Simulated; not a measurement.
Basis sets compared for ScC4 (the lowest doublet isomer of a short search). Total charge 0; doublet. Geometry PBE0-D4/def2-SVP. The program on 4 threads of Intel Xeon 6975P-C on a shared host; times are rough, and most runs start from earlier orbitals.

```xyz
5

Sc    1.002   -0.331    0.919
C    -0.732   -1.489    0.322
C    -0.841   -0.431   -0.364
C    -0.218    0.781   -0.607
C     0.790    1.470   -0.270
```

The structure comes from a short search, and lower isomers may exist.

Binding counts from free atoms (Sc doublet, C triplet) in the same basis, without a counterpoise term.

| level | functions | energy (Eh) | HOMO (eV) | LUMO (eV) | binding per atom (eV) | wall time |
| --- | --- | --- | --- | --- | --- | --- |
| PBE-D4/def2-SVP | 87 | -912.3161 | -3.89 | -3.50 | 5.62 | 1.1 s |
| PBE-D4/def2-TZVP | 169 | -912.5839 | -3.97 | -3.61 | – | 1.8 s |
| r2SCAN-D4/def2-TZVP | 169 | -912.8681 | -4.21 | -3.44 | – | 3.7 s |
| PBE0-D4/def2-SVP | 87 | -912.3391 | -5.02 | -2.56 | 5.31 | 1.6 s |
| PBE0-D4/def2-TZVP | 169 | -912.6060 | -5.05 | -2.65 | 5.26 | 3.7 s |

(1) Estimate the rows for PBE-D4/def2-TZVPD, r2SCAN-D4/def2-TZVPD, PBE0-D4/def2-TZVPD.

## Answers

(1) 
```json
{"level": "PBE-D4/def2-TZVPD", "functions": "196", "energy (Eh)": "-912.5849", "HOMO (eV)": "-4.00", "LUMO (eV)": "-3.64", "binding per atom (eV)": "–", "wall time": "3 s"}
{"level": "r2SCAN-D4/def2-TZVPD", "functions": "196", "energy (Eh)": "-912.8687", "HOMO (eV)": "-4.23", "LUMO (eV)": "-3.47", "binding per atom (eV)": "–", "wall time": "5 s"}
{"level": "PBE0-D4/def2-TZVPD", "functions": "196", "energy (Eh)": "-912.6068", "HOMO (eV)": "-5.07", "LUMO (eV)": "-2.69", "binding per atom (eV)": "5.26", "wall time": "6.5 s"}
```
